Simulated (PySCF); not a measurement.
Members of one series of related molecules.

All values: PBE0/pcSseg-1 (PySCF) at GFN2-xTB geometries, gas phase, one conformer each.

**Question.** Rank by the lowest IAO charge on any atom, highest value first.
A. `N#CC#C[SiH2][C@H]([SiH3])CC#N`
B. `N#CC#C[SiH2]C[SiH3]`
C. `N#CC#C[SiH2][C@@H]([SiH3])S[SiH3]`
D. `N#CC#C[SiH2][C@H]([SiH3])OC=O`
E. `N#CC#C[SiH2][C@@H](/C=N\[H])[SiH3]`

**Answer.** D (-0.472 e), A (-0.635 e), E (-0.676 e), C (-0.725 e), B (-0.823 e).

**Question.** Rank by dipole moment, highest first.
A. `[N:1]#[C:2][C:3]#[C:4][SiH2:5][C@@H:6]([SiH3:7])[S:8][SiH3:9]` with C4–Si5–C6–Si7 62°, Si5–C6–S8–Si9 104°
B. `[N:1]#[C:2][C:3]#[C:4][SiH2:5][CH2:6][SiH3:7]` with C4–Si5–C6–Si7 59°
C. `[N:1]#[C:2][C:3]#[C:4][SiH2:5][C@H:6]([SiH3:7])[C:8]#[N:9]` with C4–Si5–C6–Si7 57°
D. `[CH3:1][CH2:2][C@H:3]([SiH3:4])[SiH2:5][C:6]#[C:7][C:8]#[N:9]` with C1–C2–C3–Si4 -173°, C2–C3–Si5–C6 171°

**Answer.** C (6.13 D), D (5.25 D), B (4.76 D), A (4.08 D).

**Question.** Rank by LUMO energy, highest first.
A. `N#CC#C[SiH2][C@H]([SiH3])C#N`
B. `C(=O)O[C@H]([SiH2]C#CC#N)[SiH3]`
C. `N#CC#C[SiH2]C[SiH3]`
D. `N#CC#C[SiH2][C@H]([SiH3])CC#N`

**Answer.** B (-1.52 eV), C (-1.78 eV), D (-2.04 eV), A (-2.17 eV).

All values together:

```
                            SMILES                    change     formula  μ (D)  HOMO (eV)  LUMO (eV)  lowest IAO charge (e)  highest IAO charge (e)  lowest Hirshfeld charge (e)  highest Hirshfeld charge (e)
               N#CC#C[SiH2]C[SiH3]                    parent    C4H7NSi2   4.76      -8.63      -1.78             -0.823 (C)             +0.787 (Si)                   -0.240 (C)                   +0.376 (Si)
     N#CC#C[SiH2][C@H]([SiH3])OC=O   H on C replaced by OCHO  C5H7NO2Si2   6.00      -8.33      -1.52             -0.472 (C)             +0.774 (Si)                   -0.190 (N)                   +0.318 (Si)
       CC[C@H]([SiH3])[SiH2]C#CC#N   H on C replaced by C2H5   C6H11NSi2   5.25      -8.40      -1.73             -0.637 (C)             +0.759 (Si)                   -0.185 (C)                   +0.362 (Si)
[H]/N=C\[C@@H]([SiH3])[SiH2]C#CC#N  H on C replaced by CH=NH   C5H8N2Si2   5.31      -7.61      -2.01             -0.676 (C)             +0.786 (Si)                   -0.237 (N)                   +0.378 (Si)
     N#CC#C[SiH2][C@H]([SiH3])CC#N  H on C replaced by CH2CN   C6H8N2Si2   4.87      -8.78      -2.04             -0.635 (C)             +0.767 (Si)                   -0.215 (N)                   +0.368 (Si)
 N#CC#C[SiH2][C@@H]([SiH3])S[SiH3]  H on C replaced by SSiH3   C4H9NSSi3   4.08      -7.16      -1.93             -0.725 (C)             +0.784 (Si)                   -0.194 (C)                   +0.351 (Si)
      N#CC#C[SiH2][C@H]([SiH3])C#N     H on C replaced by CN   C5H6N2Si2   6.13      -8.85      -2.17             -0.682 (C)             +0.811 (Si)                   -0.231 (N)                   +0.393 (Si)
```

Conformers: `[N:1]#[C:2][C:3]#[C:4][SiH2:5][CH2:6][SiH3:7]` with C4–Si5–C6–Si7 59°; `[N:1]#[C:2][C:3]#[C:4][SiH2:5][C@H:6]([SiH3:7])[O:8][CH:9]=[O:10]` with C4–Si5–C6–Si7 -72°, Si5–C6–O8–C9 14°, C6–O8–C9–O10 -3°; `[CH3:1][CH2:2][C@H:3]([SiH3:4])[SiH2:5][C:6]#[C:7][C:8]#[N:9]` with C1–C2–C3–Si4 -173°, C2–C3–Si5–C6 171°; `[H]/[N:9]=[CH:8]\[C@H:6]([SiH2:5][C:4]#[C:3][C:2]#[N:1])[SiH3:7]` with C4–Si5–C6–Si7 65°, Si5–C6–C8–N9 -119°; `[N:1]#[C:2][C:3]#[C:4][SiH2:5][C@H:6]([SiH3:7])[CH2:8][C:9]#[N:10]` with C4–Si5–C6–Si7 -179°, Si5–C6–C8–C9 63°; `[N:1]#[C:2][C:3]#[C:4][SiH2:5][C@@H:6]([SiH3:7])[S:8][SiH3:9]` with C4–Si5–C6–Si7 62°, Si5–C6–S8–Si9 104°; `[N:1]#[C:2][C:3]#[C:4][SiH2:5][C@H:6]([SiH3:7])[C:8]#[N:9]` with C4–Si5–C6–Si7 57°.

**Question.** Give the shifts from the parent, `N#CC#C[SiH2]C[SiH3]`.

**Answer.** 
```
                            SMILES  change in μ (D)  change in HOMO (eV)  change in LUMO (eV)
     N#CC#C[SiH2][C@H]([SiH3])OC=O            +1.24                +0.30                +0.26
       CC[C@H]([SiH3])[SiH2]C#CC#N            +0.49                +0.23                +0.05
[H]/N=C\[C@@H]([SiH3])[SiH2]C#CC#N            +0.55                +1.02                -0.23
     N#CC#C[SiH2][C@H]([SiH3])CC#N            +0.11                -0.15                -0.26
 N#CC#C[SiH2][C@@H]([SiH3])S[SiH3]            -0.68                +1.47                -0.15
      N#CC#C[SiH2][C@H]([SiH3])C#N            +1.37                -0.22                -0.39
```

Timing: 7 timed runs behind this (PBE0/pcSseg-1 NMR shielding; inputs of 14 to 20 atoms) needed 19 to 88 s of wall time each (median 47 s), on one thread of Arm Neoverse N1 or Arm Neoverse V2. The hosts were shared, so the times are rough.
